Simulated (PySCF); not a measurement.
Structure problem from calculated spectra and properties.

Elements present: C, H, O, P and Si. Monoisotopic mass: 138.0086 u.

- Valence photoelectron: vertical ionisation energy: 9.10 eV [ΔSCF CAM-B3LYP/def2-SVPD]
- NMR, other nuclei: isotropic shieldings of nuclei other than C and H, by class: 331 (1 O), 350 (1 Si), 387 (1 Si), 592 (1 P) ppm [GIAO CAM-B3LYP/pcSseg-1]
- Dipole: 0.76 D [CAM-B3LYP/def2-SVPD]
- Rotational structure: rotational constants A, B, C: 3.693, 0.861, 0.757 GHz [PBE0-D3(BJ)/def2-SVP]
- 13C NMR: chemical shifts (computed TMS as zero) by class: 52.6 (1 C), -4.0 (1 C) ppm [GIAO CAM-B3LYP/pcSseg-1]
- Polarisability: 111.7 au [CAM-B3LYP/def2-SVPD]

Gas-phase values; electronic properties from PySCF, density fitting. Levels stand in brackets. Geometry: PBE0-D3(BJ)/def2-SVP, one conformer, isolated molecule. NMR values are class means; diastereotopic atoms form classes of their own.

Question: Which formula fits the mass and the elements?

Answer: C2H11OPSi2 (calculated 138.0086). No other formula that holds each of these elements comes within 0.0003 u with a fitting electron parity and a possible valence count.

Question: What is the compound? Reason from the data.

Answer: Numbering: `[CH3:1][O:2][SiH2:3][PH:4][SiH2:5][CH3:6]`. 2 carbons fall into 2 classes; from least to most shielded: methoxy carbon [C1] (52.6 ppm), Si-methyl carbon [C6] (-4.0 ppm). The other shieldings belong to: 331 ppm, silyl ether oxygen [O2]; 350 ppm, oxygen-bound silicon [Si3]; 387 ppm, SiH2 silicon [Si5]; 592 ppm, three-coordinate phosphorus [P4]. The first electron is taken from the HOMO, whose largest Löwdin shares are 0.58 on the three-coordinate phosphorus, 0.12 on the oxygen-bound silicon, 0.07 on the SiH2 silicon and 0.05 on the Si-methyl carbon. The optimised geometry has point group C1 and is an asymmetric top. Structure: `CO[SiH2]P[SiH2]C`. Computed isomers that give other values at the same levels: `CCO[SiH2][SiH2]P` (13C chemical shifts (computed TMS as zero) by class: 65.5 (1 C), 20.3 (1 C) ppm); `CCO[SiH2]P[SiH3]` (13C chemical shifts (computed TMS as zero) by class: 63.1 (1 C), 18.8 (1 C) ppm); `COC[Si@@H]([SiH3])P` (vertical ionisation energy: 9.49 eV). The assignments are read from this structure; whether some other isomer fits the data as well wasn't checked.

Shape of the structure used: `[CH3:1][O:2][SiH2:3][PH:4][SiH2:5][CH3:6]`: C1–O2–Si3–P4 -57°, O2–Si3–P4–Si5 168°, Si3–P4–Si5–C6 44°.

Wall time of the runs with 17 atoms in the input: CAM-B3LYP/pcSseg-1 NMR shielding (3 runs), 23 to 48 s each; TDDFT CAM-B3LYP/def2-SVPD (2 runs), 4 to 4.2 min each; PBE0-D3(BJ)/def2-SVP geometry optimisation, 4.4 min. They ran on one thread (processor not recorded). This isn't a like-for-like benchmark.
